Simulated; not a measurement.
BrHg, quartet, geometry from GFN2-xTB of the parent state (such geometries of metal compounds can be far from the true shape) (a higher spin typed on purpose: HgBr is a radical with a doublet ground state, so this quartet is an excited state) (core potentials on Hg).

The program was given this input:
Input:
```yaml
crystal:
  periodic: [false, false, false]
  atoms:
    - {symbol: Hg, position_ang: [-0.00000000, -0.00000000, -0.92386974]}
    - {symbol: Br, position_ang: [0.00000000, 0.00000000, 2.11170226]}
basis:
  gaussian:
    orbitals: def2-SVP
hamiltonian:
  xc: blyp
magnetization: {spin_polarized: true, initial_magnetization: 3}
```

What does this run give for the total energy, number of basis functions, <S^2>?


| Property | Result |
|---|---|
| total energy | -2727.129303 Ha |
| number of basis functions | 64 |
| <S^2> | 3.752 |

Roughly what does it cost on one core?

very roughly 12 core-seconds.
